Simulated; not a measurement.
Consider the redistribution: `CN[SiH](C)N` + `B[SiH2][InH2]` → `B[SiH2][SiH](C)N` + `C[NH][InH2]`.

Computed with an electronic-structure code on PBE0-D4/def2-TZVP structures; ΔE is electronic, products minus reactants. CCSD(T)/CBS is the MP2 limit (def2-TZVPP, def2-QZVPP) plus CCSD(T) − MP2 in def2-TZVPP, frozen cores. DFT in def2-TZVPP. Elements past krypton have def2 core potentials. For In outer-core shells are correlated without core-valence functions, which leaves a few kJ/mol of doubt a bond. Each species was taken in one conformer, which may not be the lowest.

```json
{"level": "ωB97X-V", "ΔE (eV)": "0.92"}
{"level": "CCSD/def2-TZVPP", "ΔE (eV)": "0.97"}
{"level": "HF/CBS(def2)", "ΔE (eV)": "0.72"}
{"level": "MP2/CBS(def2)", "ΔE (eV)": "1.13"}
```

(1) What does CCSD(T)/CBS give? (An estimate is asked.)

Largest T1 diagnostic among the species: 0.016.

Results:

(1) The program gave: +1.01 eV. The listed levels differ from it by -0.09, -0.04, -0.29, 0.12 eV.

From PBE to PBE0 (25 % exact exchange), in def2-TZVPP and without D4, ΔE moves by +0.05 eV. In def2-TZVPP, CCSD(T) changes the Hartree–Fock value by +0.29 eV (the triples alone add +0.04 eV) and MP2 changes it by +0.41 eV.

CCSD(T)/CBS has its own doubt, a few kJ/mol and more with outer-core shells, so smaller differences from it don't rank the levels.

Wall-clock times of runs on species here (9 to 15 atoms): PBE0-D4/def2-TZVPP single point (4 runs), 1.6 to 3.7 s each; CCSD(T)/def2-TZVPP single point (4 runs), 72 s to 14 min each. They ran on 2 to 4 threads of AMD EPYC 9R45 or Arm Neoverse V2 (where recorded). Some hosts were shared, so the times are rough. The program was a development build.
